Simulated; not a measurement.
Cartesian coordinates in Å:
```
C 0.106 -2.013 0.224
Si 0.465 -0.191 0.213
C 0.885 0.441 -1.487
O -0.911 0.553 0.776
P -1.093 2.148 1.114
H -0.153 -2.352 1.229
H 0.979 -2.579 -0.111
H -0.729 -2.249 -0.441
H 1.585 0.125 1.145
H 0.081 0.229 -2.196
H 1.050 1.522 -1.471
H 1.799 -0.031 -1.858
H -2.347 2.365 0.471
H -1.717 2.033 2.390
```

Total charge 0; spin multiplicity 1.

Question: List the B3LYP/def2-TZVPP orbital energies in eV. (Best estimate.)

Answer: The calculation gave: Occupied: -2097.65, -1799.14, -520.59, -276.31, -276.31, -178.75, -143.59, -128.76, -128.68, -128.58, -98.95, -98.89, -98.87, -27.48, -19.48, -18.78, -17.30, -13.64, -12.23, -11.74, -11.50, -11.18, -10.96, -10.82, -10.50, -9.31, -8.62, -8.10, -6.81. Lowest empty: -0.28, 0.68, 1.02, 1.09, 1.38, 2.13, 2.26, 2.48.

B3LYP here is the variant with VWN-RPA as its local correlation; programs differ in this.
